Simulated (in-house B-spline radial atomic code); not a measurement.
## Cn: [Rn] 5f14 6d10 7s2

Level of theory: Dirac-Kohn-Sham BLYP, spherical fractional occupations, Fermi nucleus of rms radius 6.07159 fm; calculated with an all-electron radial atomic-structure program (B-spline basis).

Z_r = [3n² - l(l+1)]/(2<r>); Z_e = n√(-2ε); the last column is Slater's effective charge. Values are occupation-weighted means over j. An effective charge above Z reflects the relativistic contraction of the inner shells.

| shell | electrons | ε (eV) | <r> (bohr) | Z_r | Z_e | Slater |
| --- | --- | --- | --- | --- | --- | --- |
| 1s | 2 | -191350 | 0.009826 | 152.66 | 118.59 | 111.70 |
| 2s | 2 | -38866 | 0.04027 | 148.98 | 106.89 | 107.85 |
| 2p | 6 | -30679 | 0.04014 | 124.56 | 94.97 | 107.85 |
| 3s | 2 | -10402 | 0.1068 | 126.43 | 82.95 | 100.75 |
| 3p | 6 | -8175.7 | 0.1145 | 109.15 | 73.54 | 100.75 |
| 3d | 10 | -6269.8 | 0.1083 | 96.99 | 64.40 | 90.85 |
| 4s | 2 | -2962.5 | 0.2292 | 104.70 | 59.02 | 84.25 |
| 4p | 6 | -2228.6 | 0.2536 | 90.69 | 51.19 | 84.25 |
| 4d | 10 | -1536.5 | 0.2664 | 78.82 | 42.51 | 72.85 |
| 4f | 14 | -980.92 | 0.2534 | 71.03 | 33.96 | 61.45 |
| 5s | 2 | -762.49 | 0.4538 | 82.63 | 37.43 | 54.35 |
| 5p | 6 | -514.15 | 0.518 | 70.46 | 30.74 | 54.35 |
| 5d | 10 | -269.66 | 0.5937 | 58.11 | 22.26 | 40.85 |
| 6s | 2 | -134.33 | 0.9307 | 58.02 | 18.85 | 22.35 |
| 5f | 14 | -71.266 | 0.713 | 44.18 | 11.44 | 29.45 |
| 6p | 6 | -66.961 | 1.152 | 45.99 | 13.31 | 22.35 |
| 7s | 2 | -9.2265 | 2.476 | 29.68 | 5.76 | 4.35 |
| 6d | 10 | -8.1055 | 1.767 | 28.87 | 4.63 | 8.85 |

The least bound orbital is 6d5/2 at -6.836 eV, while the most diffuse is 7s1/2 (<r> = 2.476 bohr against 1.832 bohr): energy order and size order differ.

Spin-orbit splittings of the orbital energies (j = l + 1/2 above j = l - 1/2 when positive): 2p 10840 eV, 3p 2620 eV, 3d 447.8 eV, 4p 745.7 eV, 4d 120.5 eV, 4f 35.41 eV, 5p 213.2 eV, 5d 30.18 eV, 5f 6.317 eV, 6p 43.86 eV, 6d 3.173 eV.

Time and hardware: the run behind this needed 5.4 s of wall time on one thread (processor not recorded).
